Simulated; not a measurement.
Reactions of AlF2H3Si, SMILES `[F][Al]([F])[SiH3]`.

Gas-phase electronic energies from the program, PBE0-D4/def2-TZVP geometries. CCSD(T)/CBS is the MP2 limit (def2-TZVPP, def2-QZVPP) plus CCSD(T) − MP2 in def2-TZVPP, frozen cores. This one scheme is used for every species. Double bonds are as drawn, so ΔE can hold a change between cis and trans. DFT in def2-TZVPP. For Ge, Se outer-core shells are correlated without core-valence functions, which leaves a few kJ/mol of doubt a bond. Scalar relativity is left out up to krypton. One conformer a species, not always the lowest. Close contacts that the SMILES don't draw, and that count in the energies: Al···F 1.99 Å in `[F][Al]([F])[S][AlH2]`.

| reaction | CCSD(T)/CBS(def2) (kcal/mol) |
| --- | --- |
| `[F][Al]([F])[SiH3]` + `[AlH2][S][SiH3]` → `[F][Al]([F])[S][AlH2]` + `[SiH3][SiH3]` | ? |
| `[F][Al]([F])[SiH3]` + `NC(O)(O)F` → `OC(O)(F)N[SiH3]` + `[F][AlH][F]` | -7.7 |
| `[F][Al]([F])[SiH3]` + `[CH3][Ge][OH]` → `[CH3][Ge][O][SiH3]` + `[F][AlH][F]` | -21.4 |
| `[F][Al]([F])[SiH3]` + `O[SiH3]` → `[F][Al]([F])[O][SiH3]` + SiH₄ | -34.4 |
| `[F][Al]([F])[SiH3]` + `OB(S)Cl` → `[SiH3]OB(S)Cl` + `[F][AlH][F]` | ? |
| `[F][Al]([F])[SiH3]` + `OCC(O)(F)F` → `[OH][Al]([F])[SiH3]` + `OCC(F)(F)F` | 13.6 |
| `[F][Al]([F])[SiH3]` + `C[SeH]` → `C[Se][Al]([F])[F]` + SiH₄ | -24.6 |
| `[F][Al]([F])[SiH3]` + `C[SiH2][SiH]1[CH2][AlH]1` → `C[SiH2][Al]([F])[SiH3]` + `F[SiH]1[CH2][AlH]1` | 19.3 |
| `[F][Al]([F])[SiH3]` + `C[SiH2][Al]([CH3])[OH]` → `C[SiH2][Al]([F])[SiH3]` + `[CH3][Al]([OH])[F]` | -0.8 |
| `[F][Al]([F])[SiH3]` + `C/C(Cl)=C/F` → `C/C(Cl)=C(\F)[SiH3]` + `[F][AlH][F]` | ? |

Problem. Fill in the missing values. (Estimate.)

Solution. The program gave: `[F][Al]([F])[SiH3]` + `[AlH2][S][SiH3]` → `[F][Al]([F])[S][AlH2]` + `[SiH3][SiH3]`: -16.1 kcal/mol; `[F][Al]([F])[SiH3]` + `OB(S)Cl` → `[SiH3]OB(S)Cl` + `[F][AlH][F]`: -17.9 kcal/mol; `[F][Al]([F])[SiH3]` + `C/C(Cl)=C/F` → `C/C(Cl)=C(\F)[SiH3]` + `[F][AlH][F]`: +2.8 kcal/mol.

Largest T1 diagnostic: 0.014, for `[CH3][Ge][OH]`.

Wall-clock times of runs on species here (4 to 14 atoms): PBE0-D4/def2-TZVPP single point (26 runs), 0.45 to 6.5 s each on 2 to 4 threads, plus one NVIDIA H100 GPU for one of the runs; PBE0-D4/def2-TZVP vibrational analysis (20 runs), 9 s to 7.9 min each on 2 to 4 threads. They ran on various AMD EPYC, Arm Neoverse and Intel Xeon processors (where recorded). Some hosts and some GPUs were shared, so the times are rough. The program was a development build.
